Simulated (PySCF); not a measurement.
Curvature of the energy in the electron number along the 6p block

Calculated with PySCF 2.14, in def2-SVP with the def2 core potential (60 electrons), ECP: one orbital is emptied in steps, and each cell gives the departure of E from the straight line at half an electron, in eV (from a cubic fit). The exact functional gives zero.

| species | orbital | LDA | PBE | r2SCAN | PBE0 | BHandHLYP | LC-wPBE | wB97X | UHF |
| --- | --- | --- | --- | --- | --- | --- | --- | --- | --- |
| Tl | 6p alpha | -0.73 | -0.70 | -0.64 | -0.51 | -0.35 | 0.02 | -0.06 | 0.05 |
| Pb | 6p alpha | -0.81 | -0.79 | -0.72 | -0.56 | -0.38 | 0.01 | -0.07 | 0.08 |
| Bi | 6p alpha | -0.89 | -0.87 | -0.80 | -0.62 | -0.40 | -0.01 | -0.08 | 0.10 |
| At | 6p beta | -0.98 | -0.94 | -0.85 | -0.67 | -0.44 | -0.02 | -0.18 | 0.15 |
| Rn | 6p beta | -1.01 | -0.98 | -0.89 | -0.69 | -0.42 | -0.02 | -0.14 | 0.20 |

**Question.** How does the mean departure depend on the functional?

**Answer.** LDA -0.89 eV; PBE -0.86 eV; r2SCAN -0.78 eV; PBE0 -0.61 eV; BHandHLYP -0.40 eV; LC-wPBE 0.00 eV; wB97X -0.11 eV; UHF 0.12 eV. Semilocal functionals are convex (delocalisation error), Hartree-Fock is concave or straight, and exact exchange removes curvature roughly in proportion to its share, so among the functionals the range-separated hybrids usually come closest to zero.

No spin-orbit coupling is included.

Timing: 32 of the runs behind this (PySCF) took 0.05 to 9.9 s of wall time each (median 2.1 s), on one thread of Arm Neoverse V1 or Arm Neoverse V2. The hosts were shared with other jobs, which can slow a run.
